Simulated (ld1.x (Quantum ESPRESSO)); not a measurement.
# What one change does to a pseudopotential (protactinium (Pa), TM)

ld1.x (Quantum ESPRESSO) 7.5 input, shortened:

```
&input
   title='Pa', zed=91., rel=2, dft='PBESOL', iswitch=3,
   config='[Rn] 5f2 6d1 7s2 7p0', rel_dist='average'
 /
 &inputp
   pseudotype=2, tm=.true., lloc=0,
   nlcc=.false.
 /
4
7P  2  1   0.00   0.00  4.20  4.20  0.0
6D  3  2   1.00   0.00  3.50  3.50  0.0
5F  4  3   2.00   0.00  1.95  1.95  0.0
7S  1  0   2.00   0.00  2.70  2.70  0.0
 &test
   configts(1)='5f2 6d1 7s2 7p0'
 /
```

Open shells are filled in proportion to 2j + 1 (rel_dist='average').

Change: wave 7s (bound): rc 2.70 bohr becomes 7s (bound): rc 2.88 bohr.

Cutoffs: the cutoffs (Ry, on a coarse ladder) from which the occupation-weighted sum of valence levels, in a spherical-Bessel basis at the reference potential, stays within 10 and 1 mRy of its value at 400 Ry; they do not see the model core or the augmentation charge, which bear on the density cutoff. Errors are all-electron minus pseudo energies relative to the spin-unpolarised reference configuration.

Q: How do hardness, ghosts and transferability respond?

A: The potential gets neither clearly harder nor softer (70 Ry and 80 Ry → 70 Ry and 80 Ry); the f channel sets the loose cutoff, while the largest relative change is in s, which becomes softer; of the 7 tests that both files solve, the error grows in 2 and shrinks in 3 by more than 15 % and 0.3 meV (median size 88.2 → 51.5 meV); neither file shows a bound ghost at the reference potential, the only one tested.

| quantity | base | changed |
| --- | --- | --- |
| cutoff, loose | 70 Ry | 70 Ry |
| cutoff, tight | 80 Ry | 80 Ry |
| loose cutoff by channel (10 mRy a level) | d 8 Ry, f 70 Ry, s 8 Ry | d 8 Ry, f 70 Ry, s 6 Ry |
| bound ghosts | none | none |
| error for 5f2 6d1 7s1 7p0, meV [ΔE 6.64 eV] | -1.4 | -5.9 |
| error for 5f2 6d1 7s0 7p0, meV [ΔE 18.45 eV] | +42 | +36 |
| error for 5f2 6d0 7s0 7p0, meV [ΔE 36.27 eV] | +335 | +364 |
| error for 5f1 6d0 7s0 7p0, meV [ΔE 67.09 eV] | -650 | -477 |
| error for 5f1 6d1 7s2 7p0, meV [ΔE 7.16 eV] | +504 | -125 |
| error for 5f2 6d0 7s2 7p0, meV [ΔE 5.42 eV] | +88 | +51 |
| error for 5f2 6d1 7s0 7p1, meV [ΔE 10.46 eV] | +4.6 | +6.5 |
| s: phases at 4.57 bohr within 0.05 rad from the reference energy up to (Ry; the scan ends near 5) | 0.2 | 0.5 |
| p1/2: phases at 4.57 bohr within 0.05 rad from the reference energy up to (Ry; the scan ends near 5) | 1.5 | 1.2 |
| p3/2: phases at 4.57 bohr within 0.05 rad from the reference energy up to (Ry; the scan ends near 5) | 0.9 | 0.8 |
| d3/2: phases at 4.57 bohr within 0.05 rad from the reference energy up to (Ry; the scan ends near 5) | 0.7 | 0.6 |
| d5/2: phases at 4.57 bohr within 0.05 rad from the reference energy up to (Ry; the scan ends near 5) | 0.8 | 0.7 |
| f5/2: phases at 4.57 bohr within 0.05 rad from the reference energy up to (Ry; the scan ends near 5) | 0.3 | 0.3 |
| f7/2: phases at 4.57 bohr within 0.05 rad from the reference energy up to (Ry; the scan ends near 5) | 0.3 | 0.3 |

Base: These tests converged, but a pseudo level misses the all-electron one widely, so the file describes the atom poorly there or has found another state: 5f1 6d0 7s0 7p0: empty 7s by 5.9 eV (a node warning on the way).

Of two timed runs behind this, the shorter took 4.6 s of wall time and the longer 4.7 s, on one thread (processor not recorded).
